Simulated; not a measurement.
Results of a calculation; reference values are marked as such.
Question: Coulomb parameter of the 4f shell of neutral erbium in the model configuration [Xe] 4f10.5 5d1.5 6s2, as a second difference U = [E(n + 0.25) + E(n - 0.25) - 2 E(n)] / (0.25)^2 with all orbitals relaxed. "Bare": the charge of the atom changes with n. "Screened": the 5d shell takes up the change at fixed total charge, which measures U(4f,4f) + U(5d,5d) - 2 U(4f,5d). Code: a radial shooting solver on a logarithmic mesh with Libxc functionals. Model: scalar-relativistic Kohn-Sham, LDA (Slater exchange, Perdew-Wang correlation), spin-unpolarised, spherical densities, point nucleus. Estimate both.

Answer: U(bare) = 14.628 eV, U(screened by 5d) = 5.888 eV, against the Slater integral F0(4f,4f) = 33.640 eV with frozen orbitals. The step up makes a negative ion, whose loosely bound charge lowers the bare value.

Run times: 5 timed runs behind this took 0.15 to 0.16 s of wall time each (median 0.16 s), on one thread (processor not recorded).
